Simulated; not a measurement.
## What each rung costs, and what it gives

Saddle point of CH6AlFS, singlet (CH₄AlFS ([CH3][Al]([F])[SH]) + H₂ → CH₄AlF ([CH3][AlH][F]) + H₂S (still joined by a long Al–S bond); bonds formed: Al1–H6, S2–H5; bonds broken: H5–H6; bonds weakened to dative contacts: Al1–S2), PBE0-D4/def2-TZVP structure:

```
atom    x (Å)    y (Å)    z (Å)
 Al1   0.0464  -0.0368   0.5407
  S2   1.7339   1.1591  -0.6948
  C3  -1.5431  -0.3885  -0.5049
  F4   0.0451   0.6043   2.0687
  H5   1.7636  -0.3198  -0.1505
  H6   1.2611  -1.2221   0.4401
  H7   2.2976   1.5772   0.4526
  H8  -2.1255   0.5268  -0.6436
  H9  -1.2905  -0.7785  -1.4947
 H10  -2.1887  -1.1216  -0.0134
```

Barriers are electronic and count from the start structure reached by relaxing down the imaginary mode.

Basis: as named in each row; cores frozen in the correlated methods. B3LYP uses VWN-RPA correlation. Extrapolation: Hartree–Fock as exp(−7.88 √X), correlation as X^−2.97.

Times are rough, for one single point on 4 threads of a shared host (Arm Neoverse V2).

The estimate by CCSD(T) at an estimated basis limit (MP2 extrapolated from triple and quadruple zeta, plus CCSD(T) − MP2 in triple zeta) is 120.2 kJ/mol.

| method | basis | time (s) | barrier (kJ/mol) | method less estimate |
| --- | --- | --- | --- | --- |
| HF | STO-3G | under 1 | 209.7 | 89.5 |
| PBE-D4 | STO-3G | under 1 | 98.0 | -22.2 |
| SPW92 | def2-SVP | under 1 | 56.1 | -64.1 |
| B3LYP-D4 | 6-31G | under 1 | 140.0 | 19.8 |
| PBE-D4 | def2-SVP | under 1 | 79.1 | -41.1 |
| PBE0-D4 | def2-SVP | under 1 | 91.4 | -28.8 |
| SPW92 | def2-TZVPP | under 1 | 64.1 | -56.1 |
| PBE-D4 | def2-TZVPP | 2 | 87.7 | -32.5 |
| BLYP-D4 | def2-TZVPP | 2 | 101.4 | -18.8 |
| B3LYP-D4 | def2-TZVPP | 2 | 108.7 | -11.5 |
| BHLYP-D4 | def2-TZVPP | 2 | 122.5 | 2.3 |
| CCSD(T) | def2-SVP | 2 | 112.2 | -8.0 |
| CAM-B3LYP-D4 | def2-TZVPP | 2 | 112.6 | -7.6 |
| PBE0-D4 | def2-TZVPP | 2 | 98.7 | -21.5 |
| r2SCAN-D4 | def2-TZVPP | 3 | 95.3 | -24.9 |
| RPA on PBE | def2-TZVPP | 4 | 115.3 | -4.9 |
| wB97M-V | def2-SVP | 4 | 104.7 | -15.5 |
| r2SCAN0-D4 | def2-TZVPP | 4 | 104.4 | -15.8 |
| B2PLYP | def2-TZVPP | 4 | 115.5 | -4.7 |
| PBE-QIDH | def2-TZVPP | 4 | 111.8 | -8.4 |
| wB97X-V | def2-TZVPP | 6 | 116.4 | -3.8 |
| wB97M-V | def2-TZVPP | 6 | 117.6 | -2.6 |
| B97M-V | def2-TZVPP | 7 | 95.5 | -24.7 |
| MP2 | def2-QZVPP | 14 | 121.5 | 1.3 |
| CCSD(T) | def2-TZVPP | 70 | 119.2 | -1.0 |

All methods are single points on the PBE0-D4 structures.

T1 diagnostic: at most 0.012.

Labels in which every atom is bracketed show which atoms are joined, not bond orders.
